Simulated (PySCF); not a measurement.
An unknown gives this computed stick spectrum. Method used: TDDFT PBE0/def2-SVPD, vertical, gas phase, core orbitals frozen in the response (PySCF). Geometries: GFN2-xTB, one conformer each.

```
state  ν̃ (cm⁻¹)       f  main configurations (H = HOMO, L = LUMO)
   S1      48890  0.0022                                 H→L (92%)
   S2      62850  0.0011                               H-1→L (86%)
   S3      65050  0.0011     H-4→L (51%), H-5→L (16%), H-2→L (15%)
   S4      65460  0.0032     H-6→L (39%), H-3→L (39%), H-1→L (10%)
   S5      66510  0.0027                  H-2→L (82%), H-4→L (11%)
   S6      66860  0.0045      H→L+1 (54%), H-3→L (26%), H-6→L (8%)
   S7      67230  0.0099     H-4→L (29%), H→L+1 (27%), H-6→L (18%)
   S8      68120   0.133     H-5→L (58%), H-6→L (13%), H-3→L (12%)
```

Orbital energies (eV): HOMO-3 -9.94, HOMO-2 -9.87, HOMO-1 -9.52, HOMO -8.88, LUMO -0.52, LUMO+1 0.52, LUMO+2 1.14.

Problem. Which candidate is it? All have the formula C6H9FO.
A. `FC[C@@H]1CC[C@@H]2O[C@H]12`
B. `C=C[C@]1(F)CCCO1`
C. `CC(C)=C(C)C(=O)F`
D. `C#CC[C@@H](CF)OC`
E. `O=C(F)C1CCCC1`

Solution. E. Its S1 lies at 6.06 eV; the nearest of the others has S1 at 6.75 eV. S1 is HOMO→LUMO (92%). Löwdin shares by element: HOMO oxygen 56%, carbon 18% or more, fluorine 9% (atoms not listed hold the other 18%); LUMO carbon 44% or more, oxygen 31%, fluorine 8% (atoms not listed hold the other 17%). At the same level the other candidates give, for their lowest levels:
- `FC[C@@H]1CC[C@@H]2O[C@H]12`: 7.46 eV (f 0.006); 7.82 eV (f 0.012); 8.01 eV (f 0.011); 8.05 eV (f 0.026); 8.22 eV (f 0.002); T1 7.31 eV; HOMO -7.82, LUMO 0.72 eV
- `C#CC[C@@H](CF)OC`: 6.75 eV (f 0.000); 7.02 eV (f 0.005); 7.06 eV (f 0.001); 7.28 eV (f 0.007); 7.60 eV (f 0.006); T1 5.46 eV; HOMO -7.64, LUMO 0.72 eV
- `C=C[C@]1(F)CCCO1`: 7.13 eV (f 0.006); 7.45 eV (f 0.142); 7.56 eV (f 0.197); 7.83 eV (f 0.015); 7.91 eV (f 0.098); T1 4.45 eV; HOMO -7.86, LUMO 0.03 eV
- `CC(C)=C(C)C(=O)F`: 5.03 eV (f 0.003); 5.45 eV (f 0.295); 6.76 eV (f 0.005); 7.12 eV (f 0.000); 7.43 eV (f 0.000); T1 3.27 eV; HOMO -7.52, LUMO -1.63 eV
Triplets come from the Tamm–Dancoff approximation.

Run times: 5 timed runs behind this (TDDFT PBE0/def2-SVPD; inputs of 17 atoms) took 23 s to 2.3 min of wall time each (median 51 s), on one thread of various AMD EPYC and Arm Neoverse processors (where recorded). Some hosts were shared with other jobs.
